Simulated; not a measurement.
Consider the substitution at a C–Zn bond: `[CH3][Zn][F]` + `O=C1CCCN1` → `CN1CCCC1=O` + `[F][ZnH]`.

Isolated molecules relaxed with PBE0-D4/def2-TZVP; ΔE leaves out vibrations. CCSD(T)/CBS adds triple-zeta CCSD(T) − MP2 to the extrapolated MP2 energy (def2 sets, frozen cores). DFT in def2-TZVPP. Scalar relativity is left out up to krypton.

```csv
level,ΔE (kJ/mol)
PBE-D4,38.9
B97M-V,32.7
ωB97M-V,39.0
MP2/def2-SVP,27.1
CCSD(T)/def2-SVP,21.9
HF/def2-TZVPP,33.5
SCS-MP2/def2-TZVPP,39.6
CCSD(T)/def2-TZVPP,37.9
```

Q: What does CCSD(T)/CBS give? (An estimate is asked.)

A: Computed: +42.8 kJ/mol. The listed levels differ from it by -3.9, -10.1, -3.8, -15.7, -20.9, -9.3, -3.2, -4.9 kJ/mol.

Largest T1 diagnostic among the species: 0.018.

The D4 term adds −7.4 kJ/mol with B3LYP and −4.3 kJ/mol with PBE0; it sums over pairs of atoms, weighted by their polarisabilities, and B3LYP, whose exchange is more repulsive, gets the larger term. At CCSD(T), def2-SVP lies −20.9 kJ/mol from the extrapolated value and def2-TZVPP −4.9 kJ/mol.

B3LYP here is the variant with VWN-RPA as its local correlation; programs differ in this.

CCSD(T)/CBS has its own doubt, a few kJ/mol, so smaller differences from it don't rank the levels.

Wall times of runs on species here: CCSD(T)/def2-TZVPP single point (2 runs), 26 s to 6.4 min each. They ran on 2 to 4 threads of AMD EPYC 7R13 or Arm Neoverse V1, plus one NVIDIA H100 GPU for one of the runs. Shared hosts and GPUs; development build.
